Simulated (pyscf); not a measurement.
Optimised with ωB97X-D3(BJ)/def2-SVP in PySCF.

Estimate by transition-state theory (the high-pressure limit) the rate constant of [H₃C–Ga–CH₃]• → •H₂C–GaH–CH₃ (doublet surface; C–H broken, Ga–H formed) at 900 K, with ωB97M-D3(BJ)/def2-TZVP energies (ideal gas, 1 atm, RRHO with modes under 100 cm⁻¹ raised to 100, one conformer, R ln 2 for chiral ones without a mode under 150 cm⁻¹; rotational symmetry numbers all set to 1, though dimethylgallium's is 2, which would double k; no tunnelling).

The electronic barrier is 58.6 kcal/mol and the thermal terms add -1.5, so ΔG‡ = 57.2 kcal/mol. With k_BT/h = 1.88e+13 s⁻¹ and RT = 1.788 kcal/mol, k = 2.5e-01 s⁻¹, a half-life of 2.8e+00 s through this channel alone. Wigner's tunnelling factor for 1593i cm⁻¹ would be 1.27. A shift of 1 kcal/mol in the barrier changes k by a factor 1.7. This is the saddle that the search found; another between the same sides may lie lower. Elements up to Kr have no core potential and no relativistic terms here.
